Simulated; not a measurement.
Computed with an electronic-structure code on PBE0-D4/def2-TZVP structures; ΔE is electronic, products minus reactants. CBS: MP2 limit from def2 TZ/QZ plus the TZ coupled-cluster correction, frozen cores. This one scheme is used for every species. DFT in def2-TZVPP. B3LYP here is the variant with VWN-RPA as its local correlation; programs differ in this. Elements past krypton have def2 core potentials. For In outer-core shells are correlated without core-valence functions, which leaves a few kJ/mol of doubt a bond. Each species was taken in one conformer, which may not be the lowest.

Reaction (redistribution): `[OH][InH][SH]` + `CC(C)O[SiH]` → `C[CH](C)[In]([OH])[SH]` + `O[SiH]`

```
             level  ΔE (kJ/mol)
            PBE-D4        -30.3
         r2SCAN-D4        -25.8
           ωB97X-V        -21.4
           ωB97M-V        -25.4
             B3LYP        -24.5
     HF/def2-TZVPP         -8.0
SCS-MP2/def2-TZVPP        -37.0
CCSD(T)/def2-TZVPP        -33.5
```

(1) What does CCSD(T)/CBS give? (Estimate.)

Largest T1 diagnostic among the species: 0.016.

Results:

(1) The calculation gave: -39.3 kJ/mol. The listed levels differ from it by 9.0, 13.5, 17.9, 13.9, 14.8, 31.3, 2.3, 5.8 kJ/mol.

In def2-TZVPP, CCSD(T) changes the Hartree–Fock value by −25.5 kJ/mol (the triples alone add −2.4 kJ/mol) and MP2 changes it by −36.6 kJ/mol.

CCSD(T)/CBS has its own doubt, a few kJ/mol and more with outer-core shells, so smaller differences from it don't rank the levels.

Wall times of runs on species here (4 to 15 atoms): PBE-D4/def2-TZVPP single point (4 runs), 0.4 to 12 s each on 2 to 4 threads, plus one NVIDIA H100 GPU for one of the runs; PBE0-D4/def2-TZVP vibrational analysis (2 runs), 6 s to 3.2 min each on 4 threads. They ran on various AMD EPYC and Arm Neoverse processors. The hosts and some GPUs were shared, and the program was a development build.
